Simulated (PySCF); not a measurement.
Cartesian coordinates in Å; atom numbers follow the order of the lines, from 1:
```xyz
13

C    -2.086   -0.179   -0.200
O    -0.702   -0.091   -0.505
C     0.085    0.314    0.538
F     0.175   -0.712    1.480
C     1.502    0.610    0.003
N     2.074   -0.473   -0.542
O     2.006    1.702    0.081
H    -2.265   -0.917    0.587
H    -2.473    0.794    0.117
H    -2.575   -0.492   -1.119
H    -0.314    1.184    1.084
H     2.994   -0.398   -0.944
H     1.576   -1.343   -0.600
```

[PySCF: shieldings: GIAO PBE0/pcSseg-1; geometry: GFN2-xTB; a single conformation; no solvent model; relativity neglected; rapidly exchanging positions averaged]

**Question.** List the cross peaks expected in HSQC, COSY and HMBC spectra.

**Answer.** 

HSQC (one-bond C–H):
```
              δH          δC
      5.29 (H11)  116.6 (C3)
3.83 (H8/H9/H10)   59.0 (C1)
```

COSY cross peaks (H two or three bonds apart, from the bond graph; peaks can be absent where the dihedral angle is near 90°):
```
        δH          δH
5.33 (H13)  4.55 (H12)
```

HMBC (two and three bonds, from the bond graph; two-bond peaks within aromatic rings are usually weak or absent):
```
              δH                      δC
      5.33 (H13)  166.4 (C5), 116.6 (C3)
      5.29 (H11)   166.4 (C5), 59.0 (C1)
      4.55 (H12)  166.4 (C5), 116.6 (C3)
3.83 (H8/H9/H10)              116.6 (C3)
```

Chemical shifts δ = σref − σ; 1H (σ = 31.72 ppm) and 13C (σ = 186.93 ppm) vs TMS, all at this level.

Short H···H contacts in this conformer between protons four or more bonds apart (candidates for NOE cross peaks, intensity ∝ r⁻⁶): H9···H11 2.40 Å.

OH and NH positions are those of a molecule without intermolecular hydrogen bonds; in solution they move with solvent, concentration and temperature, and exchange usually removes their couplings. Rotation about the amide-type C–N bond is slow at room temperature, so the two groups on nitrogen are listed apart. Shifts are as computed. Against solution values, carbons near 30 ppm lie about +3 ppm off and those near 130 ppm about +5 ppm (rms about the fit 2.1 ppm; single classes can miss by 10 ppm). Of 1328 compounds with measured shifts, 309 miss one by over three times the rms of a fit or turn the order of signals round; such compounds aren't used in these exercises. Signals without a measured value on file couldn't be tested in this way; 1H shifts scatter by 0.2 ppm about their fit, and single ones miss by 0.5 ppm. The C=O carbon of an acid or of an amide with N–H lies up to 10 ppm further downfield in solution, through hydrogen bonding that the calculation lacks.

Timing: the PBE0/pcSseg-1 NMR shielding run behind this (13 atoms in its input) took 13 s on one thread of Arm Neoverse V2, with a peak memory of 0.7 GiB. The host was shared, so the time is rough.
